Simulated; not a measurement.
C$_{3}$H$_{8}$BNSi (`BC[SiH2]N=C=C`), relaxed with RKS PBE-D4/def2-SVP from a rough embedded geometry. The force threshold is 0.03 eV/Å; the program also tests the step.

Charge 0, multiplicity 1.

Start:

```xyz
14

B     1.397    1.611    0.761
C     1.150    0.062    0.955
Si   -0.677   -0.286    1.212
N    -1.612    0.101   -0.155
C    -1.365   -0.382   -1.325
C    -1.104   -0.959   -2.491
H     0.853    2.118   -0.202
H     2.027    2.213    1.463
H     1.534   -0.545    0.056
H     1.744   -0.268    1.845
H    -1.131    0.450    2.379
H    -0.821   -1.770    1.504
H    -1.910   -1.054   -3.265
H    -0.085   -1.292   -2.737
```

(1) By how much does the energy fall, and how many steps does the optimiser take? (An estimate is asked.)

(2) Which bonds change most? (Best estimate.)

(3) Give the relaxed structure. (An estimate is asked.)

## Answers

(1) Computed: 0.97 eV, in 35 steps, 5 of them rejected.

(2) The program gave: B1–H8 from 1.119 to 1.220 Å; Si3–N4 from 1.700 to 1.769 Å; N4–C5 from 1.290 to 1.225 Å; Si3–H11 from 1.452 to 1.499 Å.

(3) The calculation gave: 
```xyz
14

B     1.397    1.557    0.742
C     1.433    0.168    1.439
Si   -0.306   -0.515    1.126
N    -0.770    0.053   -0.484
C    -1.191   -0.400   -1.541
C    -1.647   -0.828   -2.711
H     1.916    1.731   -0.345
H     0.820    2.492    1.272
H     2.174   -0.554    1.041
H     1.495    0.220    2.549
H    -1.293    0.101    2.072
H    -0.352   -2.019    1.243
H    -2.729   -0.865   -2.905
H    -0.948   -1.140   -3.499
```
